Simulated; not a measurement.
Question: These are the eigenvalues of the occupied orbitals of an atom or ion with whole-number occupations (eV). Calculated with a radial shooting solver on a logarithmic mesh with Libxc functionals: Dirac Kohn-Sham, PBE, spin-unpolarised, spherical densities, finite nucleus; Fermi nuclear charge, rms radius of each element as measured or else 0.836 A^(1/3) + 0.57 fm.

orbital  eigenvalue
1s1/2     -165443.5
2s1/2     -32999.87
2p1/2     -32068.80
2p3/2     -24098.46
3s1/2     -8937.701
3p1/2     -8492.282
3p3/2     -6589.434
3d3/2     -5891.369
3d5/2     -5544.499
4s1/2     -2699.570
4p1/2     -2486.509
4p3/2     -1955.591
4d3/2     -1622.073
4d5/2     -1531.462
4f5/2     -1092.932
4f7/2     -1066.863
5s1/2     -892.9472
5p1/2     -800.5925
5p3/2     -652.2451
5d3/2     -515.6740
5d5/2     -493.1494
6s1/2     -370.3407
6p1/2     -334.5306
5f5/2     -331.5322
5f7/2     -326.6296

Which element is it, and in what charge state? The configuration may be excited.

Answer: Z = 106, seaborgium, charge +16: Sg16+ in [Hg] 5f(5/2: 6, 7/2: 2) 6p(1/2: 2, 3/2: 0). The list shows which subshells hold electrons but not how many an open one holds; the 1s level, -6079.9 hartree, gives Z - s = 110.3 by -(Z - s)^2/2, which with screening and relativity narrows Z to a few neighbours, and the depths of the outer levels then fix element, charge and occupations together.

The run behind this took 0.38 s on one thread (processor not recorded).
